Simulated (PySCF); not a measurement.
C3H4O3, SMILES O=CC1OCO1.

The structure is a stationary point at r2SCAN-D4/def2-SVP. The values are those of a single conformer.

Method: PySCF with r2SCAN-D4/def2-SVP.

Frequencies are harmonic and unscaled.

Computed harmonic wavenumbers and intensities:
| mode | ν (cm⁻¹) | IR (km/mol) | Raman (Å⁴/amu) | depolarisation | moving atoms (share of kinetic energy) |
|---|---|---|---|---|---|
| 1 | 51 | 6.0 | 0.7 | 0.75 | O 57 %, C 28 %, H 15 % |
| 2 | 124 | 1.3 | 0.4 | 0.55 | C 40 %, H 33 %, O 27 % |
| 3 | 329 | 2.6 | 3.7 | 0.75 | O 41 %, H 34 %, C 25 % |
| 4 | 369 | 43.1 | 0.3 | 0.67 | C 45 %, O 34 %, H 21 % |
| 5 | 468 | 0.6 | 3.8 | 0.33 | O 69 %, C 27 % |
| 6 | 914 | 2.2 | 4.8 | 0.74 | O 77 %, C 18 % |
| 7 | 919 | 54.6 | 1.0 | 0.75 | C 36 %, O 32 %, H 32 % |
| 8 | 986 | 43.1 | 0.8 | 0.75 | H 45 %, C 34 %, O 20 % |
| 9 | 1012 | 0.2 | 1.3 | 0.75 | C 54 %, O 40 % |
| 10 | 1079 | 123.4 | 1.6 | 0.48 | C 72 %, O 18 %, H 10 % |
| 11 | 1084 | 1.3 | 15.9 | 0.75 | H 92 % |
| 12 | 1106 | 159.0 | 3.8 | 0.37 | C 57 %, O 28 %, H 15 % |
| 13 | 1129 | 1.1 | 17.3 | 0.38 | C 54 %, H 24 %, O 22 % |
| 14 | 1154 | 6.5 | 2.1 | 0.50 | H 60 %, C 32 %, O 9 % |
| 15 | 1255 | 5.5 | 10.5 | 0.75 | H 80 %, C 16 % |
| 16 | 1309 | 25.5 | 0.9 | 0.72 | H 74 %, C 23 % |
| 17 | 1394 | 18.9 | 6.9 | 0.56 | H 75 %, C 18 % |
| 18 | 1394 | 15.4 | 9.1 | 0.75 | H 71 %, C 25 % |
| 19 | 1547 | 5.5 | 16.5 | 0.57 | H 90 %, C 10 % |
| 20 | 1853 | 135.6 | 23.2 | 0.56 | C 60 %, O 38 % |
| 21 | 2876 | 88.6 | 118.7 | 0.27 | H 92 % |
| 22 | 2984 | 144.5 | 156.6 | 0.11 | H 95 % |
| 23 | 3018 | 43.2 | 197.1 | 0.24 | H 92 %, C 8 % |
| 24 | 3043 | 70.5 | 129.4 | 0.72 | H 89 %, C 11 % |
